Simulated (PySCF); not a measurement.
## How exact exchange moves a shielding

Molecule: `CC[BH2-][AsH3+]`, C2H10AsB.

Cartesian coordinates in Å; atom numbers follow the order of the lines, from 1:
```xyz
14

C    -1.5738    0.0708    0.0100
C    -0.8464   -0.5081    1.2183
B     0.5946    0.1268    1.5477
As    1.9145   -0.1991   -0.0423
H    -1.6594    1.1673    0.0827
H    -2.5921   -0.3336   -0.1106
H    -1.0390   -0.1418   -0.9337
H    -1.4542   -0.3316    2.1249
H    -0.7899   -1.6085    1.1300
H     1.2466   -0.4120    2.4348
H     0.6543    1.3512    1.6018
H     2.1643   -1.6053   -0.5408
H     1.7375    0.4763   -1.3835
H     3.3437    0.2053    0.2200
```

GIAO shieldings (ppm, equivalent atoms averaged) in PySCF on the PBE0-D3(BJ)/def2-SVP geometry, basis pcSseg-1, gas phase, non-relativistic:

| functional | exact exchange (%) | σ(As4) |
| --- | --- | --- |
| BLYP | 0 | 1568.2 |
| BP86 | 0 | 1602.4 |
| PBE | 0 | 1607.8 |
| B3LYP | 20 | 1609.7 |
| PBE0 | 25 | 1655.5 |
| mPW1PW91 | 25 | 1644.1 |
| HF | 100 | 1753.8 |

Problem. Fit each shielding as a line in the percentage of exact exchange.

Solution. σ(As4) = 1595.1 + 1.62 x (rms 15.7 ppm). The functionals also differ in their semilocal parts, which the line can't hold; Hartree–Fock has no correlation at all.

Problem. What does the line predict for BHandHLYP (50 %), and what does the run give?

Solution. σ(As4): 1676.1 predicted, 1667.8 computed ppm.

Cost: 8 timed runs behind this (inputs of 14 atoms) took 6.1 to 18 s of wall time each (median 13 s), on one thread of Arm Neoverse V1. Among them: HF/pcSseg-1 NMR shielding, 6.1 s; BHandHLYP/pcSseg-1 NMR shielding, 13 s; BLYP/pcSseg-1 NMR shielding, 18 s; BP86/pcSseg-1 NMR shielding, 18 s. The times give a sense of scale, and aren't a controlled comparison. The hosts were shared with other jobs, which can slow a run.
